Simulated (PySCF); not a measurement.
Someone meant to run CAMB3LYP/def2-SVP (PySCF) on F₂Y (SMILES [F][Y+][F]), charge +1, singlet, at a GFN2-xTB geometry (such geometries of metal compounds can be far from the true shape) (the multiplicity is a formal guess) (core potentials on Y).

Here is a job for PySCF.
```python
from pyscf import gto, scf, dft

mol = gto.M(
    atom='''
Y     0.41674306    0.24807225    0.09704500
F    -1.25593416    0.46747881   -1.26336689
F    -0.54995243   -1.54245858    0.84283855
''',
    basis='def2-svp',
    ecp={'Y': 'def2-svp'},
    charge=1,
    verbose=4,
)

mf = dft.RKS(mol)
mf.xc = 'camb3lyp'
mf.disp = 'd3-bj'
mf.kernel()
mf.analyze()
```

What the program printed (banner, timings and long lists left out):

```
number of shells = 23
number of NR pGTOs = 105
number of NR cGTOs = 59
basis = def2-svp
ecp = {'Y': 'def2-svp'}

******** <class 'pyscf.dft.rks.RKS'> ********
method = RKS
initial guess = minao
damping factor = 0
level_shift factor = 0
DIIS = <class 'pyscf.scf.diis.CDIIS'>
diis_start_cycle = 1
diis_space = 8
diis_damp = 0
SCF conv_tol = 1e-09
SCF conv_tol_grad = None
SCF max_cycles = 50
direct_scf = True
direct_scf_tol = 1e-13
XC library pyscf.dft.libxc version 7.1.2
    S. Lehtola, C. Steigemann, M. J. T. Oliveira, and M. A. L. Marques,  SoftwareX 7, 1–5 (2018)
XC functionals = camb3lyp
    T. Yanai, D. P. Tew, and N. C. Handy,  Chem. Phys. Lett. 393, 51 (2004)
radial grids:
    Treutler-Ahlrichs [JCP 102, 346 (1995); DOI:10.1063/1.469408] (M4) radial grids

becke partition: Becke, JCP 88, 2547 (1988); DOI:10.1063/1.454033
pruning grids: <function nwchem_prune>
grids dens level: 3
symmetrized grids: False
atomic radii adjust function: <function treutler_atomic_radii_adjust>
small_rho_cutoff = 0
Set gradient conv threshold to 3.16228e-05
Initial guess from minao.
tot grids = 50400
Traceback (most recent call last):
  File "input.py", line 18, in <module>
  File "<string>", line 2, in kernel
  File "site-packages/pyscf/scf/hf.py", line 2099, in scf
  File "site-packages/pyscf/scf/hf.py", line 133, in kernel
  File "site-packages/pyscf/scf/hf.py", line 311, in energy_tot
  File "site-packages/pyscf/scf/dispersion.py", line 256, in check_disp
ValueError: Unknown dispersion version d3-bj.
```

### Question
What went wrong, and how is it mended?

### Answer
The dispersion key is misspelt. The program stops before any SCF cycle: `ValueError: Unknown dispersion version d3-bj.`. Mend: drop it, as the mended run does, or spell it d3bj.
```diff
 mf.xc = 'camb3lyp'
-mf.disp = 'd3-bj'
 mf.kernel()
```
The mended run converges to -237.60408 Eh.
